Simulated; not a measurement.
**Energy profile**

The step: C₂H₇AlClN ([CH3][NH][Al]([CH3])[Cl]) → CH₃AlClN ([CH3][N][Al][Cl]) + CH₄; bonds formed: C2–H5; bonds broken: Al1–C2, N3–H5 (atoms numbered as in the saddle structure below).

| atom | x (Å) | y (Å) | z (Å) |
| --- | --- | --- | --- |
| Al1 | 0.5689 | -0.0258 | 1.0696 |
| C2 | 1.1972 | 1.4543 | -0.3809 |
| N3 | -0.5901 | -0.6200 | 0.0185 |
| C4 | -1.6419 | -1.5246 | -0.2967 |
| H5 | 0.2811 | 0.6006 | -0.5384 |
| Cl6 | 1.7396 | 0.1954 | 2.7902 |
| H7 | 2.2450 | 1.1425 | -0.3720 |
| H8 | 1.0504 | 2.3019 | 0.2942 |
| H9 | 0.9989 | 1.8287 | -1.3887 |
| H10 | -2.5878 | -0.9959 | -0.4795 |
| H11 | -1.4190 | -2.0962 | -1.2085 |
| H12 | -1.8424 | -2.2608 | 0.4922 |

Electronic energies by CCSD(T) at an estimated basis limit (MP2 extrapolated from triple and quadruple zeta, plus CCSD(T) − MP2 in triple zeta), on PBE0-D4/def2-TZVP structures; C2H7AlClN, singlet; no counterpoise correction. Computed with an electronic-structure code (basis: def2-TZVPP and def2-QZVPP); correlated methods freeze the cores. Extrapolation: Hartree–Fock as exp(−7.88 √X), correlation as X^−2.97.

(1) Give the profile in kcal/mol, counted from the start structure. (Judge from chemistry; the value comes from the calculation.)

T1 diagnostic: at most 0.019. The restricted Hartree–Fock reference is unstable towards an unrestricted one at one or more of these structures. The end structure is not quite a true minimum (one mode of 37i cm⁻¹).

Answers

(1) The calculation gives:
```tsv
point	kcal/mol
start structure	0.00
saddle	76.37
end structure	67.89
separated: CH3AlClN (linked as [CH3][N][Al][Cl]; Al1, N3, C4, Cl6, H10, H11, H12; singlet) + CH4 (C2, H5, H7, H8, H9; singlet)	69.02
```

For scale, one of the runs: CCSD(T)/def2-TZVPP, 275 basis functions, launched by `dft run in.yaml --threads 8 --pin off --events-out ev --progress --plain --max-ram 19148MiB`. The run took 2.2 min on 8 CPU threads of an Arm Neoverse V1 (shared host), with 7.2 GiB of host memory at its peak.
